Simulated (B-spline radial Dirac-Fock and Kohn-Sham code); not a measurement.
# Form factor and incoherent scattering function of Md⁴⁹⁺

System: the Md⁴⁹⁺ ion, configuration 1s2 2s2 2p6 3s2 3p6 3d10 4s2 4p6 4d10 4f6.

The run's input, task.json:

```json
{"items": [{
  "Z": 101,
  "q": 49,
  "cfg": [[1, 0, 2], [2, 0, 2], [2, 1, 6], [3, 0, 2], [3, 1, 6], [3, 2, 10], [4, 0, 2], [4, 1, 6], [4, 2, 10], [4, 3, 6]],
  "A": 258,
  "rrms": 5.8921,
  "do": ["scatter"],
  "s": [0.0, 0.05, 0.1, 0.15, 0.2, 0.25, 0.3, 0.35, 0.4, 0.45, 0.5, 0.6, 0.7, 0.8, 0.9, 1.0, 1.1, 1.2, 1.4, 1.6, 1.8, 2.0, 2.5, 3.0, 3.5, 4.0, 5.0, 6.0],
  "pz": [0, 0.1, 0.2, 0.3, 0.4, 0.5, 0.6, 0.8, 1.0, 1.2, 1.4, 1.6, 1.8, 2.0, 2.5, 3.0, 4.0, 5.0, 7.0, 10.0, 15.0, 20.0, 30.0, 40.0, 60.0, 100.0],
  "hv_scatter": [2000, 10000, 17479.3, 20000, 30000, 100000, 200000, 500000]
}]}
```

Run with: `python xray_run.py task.json out`

The computed values come from a B-spline atomic structure program: configuration-average Dirac-Fock orbitals. f₀ is the Fourier transform of the spherical electron density, S the Waller-Hartree incoherent function, and s = sin θ/λ.

```
s (Å⁻¹)      f₀       S
      0  52.000   0.000
   0.05  51.954   0.034
    0.1  51.817   0.137
   0.15  51.589   0.306
    0.2  51.272   0.541
   0.25  50.870   0.838
    0.3  50.384   1.195
   0.35  49.819   1.607
    0.4  49.179   2.070
   0.45  48.468   2.581
    0.5  47.692   3.133
    0.6  45.966   4.343
    0.7  44.049   5.661
    0.8  41.990   7.048
    0.9  39.840   8.468
      1  37.647   9.894
    1.1  35.456  11.303
    1.2  33.307  12.677
    1.4  29.262  15.291
    1.6  25.703  17.706
    1.8  22.717  19.936
      2  20.303  22.005
    2.5  16.286  26.591
      3  13.938  30.382
    3.5  12.145  33.415
      4  10.495  35.820
      5   7.708  39.390
      6   5.975  41.977
```

f₀ starts at the number of electrons, 52, and has fallen to half at s ≈ 1.58 Å⁻¹. The sum of ⟨r²⟩ over the electrons is 2.494 bohr².
